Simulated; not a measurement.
One composition, many first guesses: C2H10Si3, drawn as C1C[SiH2][SiH2][SiH2]1. Multiplicity 1 throughout.

Atoms are numbered as in this geometry, which each start damages in one way:

```xyz
15

C     -1.0803     0.0962    -1.0002
C     -1.0792    -1.0037     0.0680
Si     0.6730    -1.3583     0.6476
Si     1.5709     0.6602     0.6782
Si    -0.1129     1.5937    -0.4058
H     -2.1224     0.3986    -1.2343
H     -0.6042    -0.2871    -1.9279
H     -1.5280    -1.9327    -0.3417
H     -1.6807    -0.6732     0.9414
H      1.3650    -2.1886    -0.3488
H      0.6782    -1.9829     1.9784
H      2.8183     0.7020    -0.0987
H      1.6876     1.1916     2.0439
H     -0.9327     2.3703     0.5354
H      0.3474     2.4139    -1.5356
```
Charge 0, spin multiplicity 1.

Level of theory: PBE0-D3(BJ)/def2-TZVP, restricted.

```tsv
	start	first stationary point	final structure	ΔE (kcal/mol)
A	all coordinates scaled by 1.40	minimum	same bonds	12.0
B	every atom displaced at random, sigma 0.45 A	minimum	same bonds, with H7 and H9 swapped between the carbons	12.0
C	positions of C2 and Si3 exchanged	minimum	C1[SiH2]C[SiH2][SiH2]1	0.0
D	bond C1-H6 stretched by 0.9 A	minimum	same bonds	12.0
E	all coordinates scaled by 1.20	minimum	same bonds	12.0
F	every atom displaced at random, sigma 0.10 A	minimum	same bonds	12.0
G	positions of C2 and Si4 exchanged	minimum	C1[SiH2]C[SiH2][SiH2]1	0.0
H	every atom displaced at random, sigma 0.30 A	minimum	same bonds	12.0
I	all coordinates scaled by 0.85	minimum	same bonds	12.0
J	bond C2-H9 stretched by 0.9 A	minimum	same bonds	12.0
```

ΔE is the electronic energy of the final structure above the lowest one found. Bonds are judged by distance (1.2 times the sum of covalent radii, 1.32 for bridging hydrogen, 1.5 where pieces are held stiffly; atoms across a flat four-ring of two O, N, S or halogen bridges, and doubly bridged s-block atoms, are not joined). An optimiser finds the nearest stationary point, so a lower structure may exist.
